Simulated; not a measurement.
Values are calculated unless marked as measured or tabulated.
Species: Es I. Configuration: [Xe] 4f14 5d10 5f11 6s1 6p6 7s2 7p1 (not the ground configuration).

Code: a radial shooting solver on a logarithmic mesh with Libxc functionals. Model: scalar-relativistic Kohn-Sham, PBEsol, spin-polarised, spherical densities, finite nucleus; open shells are filled with parallel spins first (spin-orbit coupling, left out, can overturn this in heavy ions); Fermi nuclear charge, rms radius 5.85 fm (estimated from 0.836 A^(1/3) + 0.57 fm).

Energy parts (eV):
| part | energy |
|---|---|
| total | -919324.76 |
| kinetic | 1116986.43 |
| electron-nucleus | -2359973.34 |
| Hartree | 338139.04 |
| exchange-correlation | -14476.89 |

Orbitals (lengths in bohr, moments of r in powers of bohr; r(90%) holds 90 % of the orbital's charge):
orbital	occ.	eigenvalue (eV)	r(90%)
1s up	1	-138951.4	0.0228
1s down	1	-138951.3	0.0228
2s up	1	-26747.13	0.0802
2s down	1	-26747.06	0.0802
2p up	3	-21607.20	0.0799
2p down	3	-21607.13	0.0799
3s up	1	-6913.182	0.195
3s down	1	-6912.719	0.195
3p up	3	-5510.060	0.207
3p down	3	-5509.573	0.207
3d up	5	-4425.516	0.195
3d down	5	-4425.116	0.195
4s up	1	-1838.265	0.406
4s down	1	-1837.909	0.406
4p up	3	-1381.212	0.446
4p down	3	-1380.883	0.446
4d up	5	-968.2843	0.472
4d down	5	-967.9188	0.472
4f up	7	-547.9062	0.476
4f down	7	-547.4054	0.476
5s up	1	-426.0131	0.815
5s down	1	-424.6113	0.814
5p up	3	-279.9313	0.931
5p down	3	-278.1810	0.929
5d up	5	-139.4979	1.10
5d down	5	-137.3838	1.10
6s up	1	-65.6507	1.79
6s down	0	-63.2369	1.81
6p up	3	-31.1193	2.29
6p down	3	-29.3533	2.33
5f up	7	-12.2446	1.76
5f down	4	-9.9516	1.81
7s up	1	-6.4216	5.13
7s down	1	-5.8332	5.11
7p up	1	-2.1644	7.64
7p down	0	-1.5159	7.85

The highest occupied level is 7p up at -2.164 eV. The configuration is held as typed, so some empty levels lie below it. The electron density at the nucleus is 1.254e+07 e/bohr^3 (large components only). Spin moment in Bohr magnetons: 5. The spin density at the nucleus is 3025 e/bohr^3 (1s 8, 2s 0, 3s -12, 4s 11, 5s -44, 6s 3068, 7s -7). The density falls to 0.001 e/bohr^3 at r = 5.40 bohr. Summed over all electrons, <r^2> = 107.7 bohr^2, which gives a Langevin (diamagnetic) susceptibility term of -85.3 x 10^-6 cm^3/mol.

Run time: the calculation behind this took 0.29 s of wall time on one thread (processor not recorded).
